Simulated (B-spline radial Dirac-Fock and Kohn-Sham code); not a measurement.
Binding energies of Pu³⁷⁺

System: the Pu³⁷⁺ ion, [Kr] 4d10 4f11; nuclear rms radius 5.8948 fm (A = 244).

Model: multi-electron Dirac-Fock with separately optimised hole states, Breit and Lamb-shift corrections added in first order. Program: a radial finite-basis atomic code. Correlation and solid-state effects are left out. Energies are counted from the vacuum level.

All terms are in eV, carry their sign (relaxation lowers the binding energy) and add up to the binding energy; ⟨r⟩ is the mean radius of the orbital in the initial state.

```
  subshell  −ε (Koopmans)  relaxation    Breit      QED  binding energy  ⟨r⟩ (bohr)
    K (1s)       124007.5      -85.26  -516.81  -276.81        123128.6       0.013
   L1 (2s)        24595.7      -43.60   -65.40   -46.53         24440.1       0.055
L2 (2p1/2)        23758.9      -49.37  -108.03    -4.19         23597.3       0.044
L3 (2p3/2)        19489.4      -43.10   -57.00    -6.25         19383.1       0.055
   M1 (3s)         7277.5      -18.27   -13.66   -11.05          7234.6       0.142
M2 (3p1/2)         6898.2      -19.74   -22.61    -1.38          6854.5       0.133
M3 (3p3/2)         5893.4      -16.71   -11.38    -1.75          5863.6       0.152
M4 (3d3/2)         5301.2      -19.99   -10.23     0.68          5271.7       0.131
M5 (3d5/2)         5100.9      -18.97    -6.97     0.18          5075.2       0.136
   N1 (4s)         2792.4       -3.84    -3.79    -3.13          2781.7       0.303
N2 (4p1/2)         2618.7       -4.03    -6.09    -0.37          2608.2       0.301
N3 (4p3/2)         2336.6       -3.05    -2.91    -0.49          2330.1       0.332
N4 (4d3/2)         2060.0       -3.39    -2.37     0.17          2054.4       0.325
N5 (4d5/2)         2006.6       -3.08    -1.52     0.04          2002.0       0.335
 N6,7 (4f)         1647.3       -3.74    -0.46     0.12          1643.2       0.317
```

For the deepest level, K (1s), the Breit terms make up -0.420 % of the binding energy, QED -0.225 % and orbital relaxation -0.069 %.

Going to the tabulated ground configuration of the next ion removes an electron from N6,7 (4f), computed at 1643.2 eV. NIST lists 1580 ± 70 eV as the ionisation energy of this species (theoretical), -63.25 eV from the computed value, within the stated uncertainty.
